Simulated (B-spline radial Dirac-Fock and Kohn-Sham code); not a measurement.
# Core and valence levels of Hs⁴⁺

System: hassium as Hs⁴⁺, configuration 1s2 2s2 2p6 3s2 3p6 3d10 4s2 4p6 4d10 4f14 5s2 5p6 5d10 5f14 6s2 6p6 6d4 (predicted ground configuration); nuclear rms radius 5.9666 fm (A = 269).

Input of the calculation (task.json; shells as n, l, electrons):

```json
{"items": [{
  "Z": 108,
  "q": 4,
  "cfg": [[1, 0, 2], [2, 0, 2], [2, 1, 6], [3, 0, 2], [3, 1, 6], [3, 2, 10], [4, 0, 2], [4, 1, 6], [4, 2, 10], [4, 3, 14], [5, 0, 2], [5, 1, 6], [5, 2, 10], [5, 3, 14], [6, 0, 2], [6, 1, 6], [6, 2, 4]],
  "A": 269,
  "rrms": 5.9666,
  "do": ["binding"]
}]}
```

Command: `python xray_run.py task.json out`

Method: multi-electron Dirac-Fock with separately optimised hole states, Breit and Lamb-shift corrections added in first order. Computed with a radial B-spline solver. Electron correlation is not included. Energies are counted from the vacuum level.

All terms are in eV, carry their sign (relaxation lowers the binding energy) and add up to the binding energy; ⟨r⟩ is the mean radius of the orbital in the initial state.

```csv
subshell,−ε (Koopmans),relaxation,Breit,QED,binding energy,⟨r⟩ (bohr)
1s,174525.4,-124.19,-857.77,-460.73,173082.7,0.011
2s,35093.2,-73.82,-117.24,-85.52,34816.6,0.043
2p1/2,34051.0,-81.36,-195.46,-15.23,33758.9,0.034
2p3/2,25212.6,-70.66,-87.87,-12.64,25041.4,0.047
3s,9435.2,-43.03,-24.99,-19.58,9347.6,0.114
3p1/2,8947.0,-45.23,-41.64,-4.05,8856.1,0.106
3p3/2,6812.2,-39.37,-17.54,-3.71,6751.6,0.128
3d3/2,6065.2,-43.83,-17.00,1.12,6005.5,0.110
3d5/2,5686.1,-42.10,-11.34,0.28,5632.9,0.116
4s,2718.1,-21.77,-6.37,-5.50,2684.4,0.245
4p1/2,2483.9,-22.20,-10.70,-1.01,2450.0,0.241
4p3/2,1879.0,-19.10,-3.79,-0.97,1855.1,0.281
4d3/2,1515.8,-19.76,-3.26,0.34,1493.1,0.273
4d5/2,1413.8,-18.94,-1.80,0.12,1393.2,0.285
4f5/2,936.7,-20.49,-0.54,0.38,916.0,0.265
4f7/2,907.5,-20.05,0.12,0.28,887.9,0.270
5s,726.8,-9.62,-1.63,-1.55,714.0,0.492
5p1/2,623.4,-9.36,-2.69,-0.25,611.1,0.502
5p3/2,457.5,-7.51,-0.76,-0.24,449.0,0.583
5d3/2,305.0,-6.84,-0.52,0.10,297.7,0.625
5d5/2,280.4,-6.37,-0.18,0.05,273.9,0.651
5f5/2,101.1,-4.81,0.12,0.08,96.46,0.787
5f7/2,96.37,-4.59,0.23,0.06,92.07,0.806
6s,163.5,-2.36,-0.33,-0.36,160.4,1.037
6p1/2,126.2,-2.07,-0.51,-0.05,123.5,1.112
6p3/2,92.38,-1.27,-0.10,-0.04,90.98,1.335
6d,49.45,-0.57,-0.01,0.01,48.88,1.793
```

For the deepest level, K (1s), the Breit terms make up -0.496 % of the binding energy, QED -0.266 % and orbital relaxation -0.072 %.

Spin-orbit splittings: 2p 8717.5 eV, 3p 2104.5 eV, 3d 372.6 eV, 4p 594.9 eV, 4d 99.90 eV, 4f 28.16 eV, 5p 162.1 eV, 5d 23.83 eV.

Going to the tabulated ground configuration of the next ion removes an electron from P4,5 (6d), computed at 48.88 eV. NIST lists 51.2 ± 0.5 eV as the ionisation energy of this species (semi-empirical), +2.32 eV from the computed value. Where a p, d or f shell is open in either ion the computed value averages over both j values and all terms, while the table refers to the lowest levels; that difference holds spin-orbit splitting (largest in heavy or highly charged ions), term energies where several electrons share open shells, and correlation, and it can reach 10 % or more.
